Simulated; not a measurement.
The numbers below are computed, except where a source is named.
Exchange energies: the exact (Fock) value of the Kohn-Sham orbitals and density-functional approximations, as 100 (|E| - |E exact|)/|E exact|, negative where the magnitude is too small. Species: Mg [Ne] 3s2; Tc2+ [Kr] 4d5. Level of theory: non-relativistic Kohn-Sham, exchange-only B88, spin-polarised, spherical densities, point nucleus (a radial shooting solver on a logarithmic mesh with Libxc functionals). Every spin shell is full or empty, so the densities are truly spherical. Functionals are evaluated on that one density, not self-consistently.

functional             Mg      Tc2+
exact (hartree)  -15.9426  -124.009
LDA                 -8.51     -5.19
B88                 +0.18     +0.02
PBE                 -0.35     -0.45
RPBE                +0.33     -0.22
OPTX                +0.09     +1.06
EV93                +1.94     -0.19
TPSS                +0.47     -0.23
r2SCAN              +0.16     -0.07
MS2                 +0.37     -0.53
Tao-Mo              +0.20     -0.77
MVS                 -0.10     +0.05

Timing: of two timed runs behind this, the shorter took 0.18 s of wall time and the longer 0.28 s, on one thread (processor not recorded).
